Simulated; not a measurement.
Values are calculated unless marked as measured or tabulated.
At6+, 79 electrons, occupied as [Xe] 4f14 5d10 6s1. Level of theory: Dirac Kohn-Sham, exchange-only PBE, spin-unpolarised, spherical densities, finite nucleus; Fermi nuclear charge, rms radius 5.5391 fm (a radial shooting solver on a logarithmic mesh with Libxc functionals).

Spin-orbit splittings of the eigenvalues, e(l+1/2) - e(l-1/2), with zeta = 2 splitting/(2l+1) and mean radii in bohr:

| shell | occ. | splitting (eV) | zeta (eV) | <r> j=l-1/2 | <r> j=l+1/2 |
|---|---|---|---|---|---|
| 2p | 6 | 2600 | 1733 | 0.05196 | 0.06126 |
| 3p | 6 | 586.1 | 390.7 | 0.1559 | 0.1728 |
| 3d | 10 | 123.3 | 49.31 | 0.1498 | 0.1548 |
| 4p | 6 | 146.4 | 97.61 | 0.3632 | 0.3982 |
| 4d | 10 | 27.31 | 10.92 | 0.3999 | 0.4109 |
| 4f | 14 | 6.502 | 1.858 | 0.4147 | 0.4205 |
| 5p | 6 | 30.05 | 20.03 | 0.8324 | 0.9160 |
| 5d | 10 | 4.094 | 1.638 | 1.077 | 1.109 |

Time and hardware: the calculation behind this took 0.16 s of wall time on one thread (processor not recorded).
